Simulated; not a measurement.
Reactions of CH7BClNSi (`CB(N)[SiH2]Cl`).

Gas-phase electronic energies from the program, PBE0-D4/def2-TZVP geometries. CCSD(T)/CBS is the MP2 limit (def2-TZVPP, def2-QZVPP) plus CCSD(T) − MP2 in def2-TZVPP, frozen cores. For Se, Ti outer-core shells are correlated without core-valence functions, which leaves a few kJ/mol of doubt a bond. Scalar relativity is left out up to krypton. Each species was taken in one conformer, which may not be the lowest.

```csv
reaction,MP2/CBS(def2) (kcal/mol)
`CB(N)[SiH2]Cl` + `B[SeH]` → `B[Se][SiH2]Cl` + `CBN`,-19.9
`CB(N)[SiH2]Cl` + `BNC` → `BN(C)[SiH2]Cl` + `CBN`,-17.3
`CB(N)[SiH2]Cl` + `[OH][Ti]([Cl])([Cl])[Cl]` → `C[O][Ti]([Cl])([Cl])[Cl]` + `NB[SiH2]Cl`,18.4
`CB(N)[SiH2]Cl` + `S[Si](Cl)(Cl)Cl` → `Cl[SiH2]S[Si](Cl)(Cl)Cl` + `CBN`,-22.1
```

(1) Give the CCSD(T)/CBS values in the same order. (Estimate.)

Largest T1 diagnostic: 0.024, for `[OH][Ti]([Cl])([Cl])[Cl]`.

## Answers

(1) Computed: -17.3, -15.3, 17.8, -19.2 kcal/mol.

Wall-clock time of a run on species here: CCSD(T)/def2-QZVPP single point, 3.2 min. It ran on 2 threads (processor not recorded). Development build of the program.
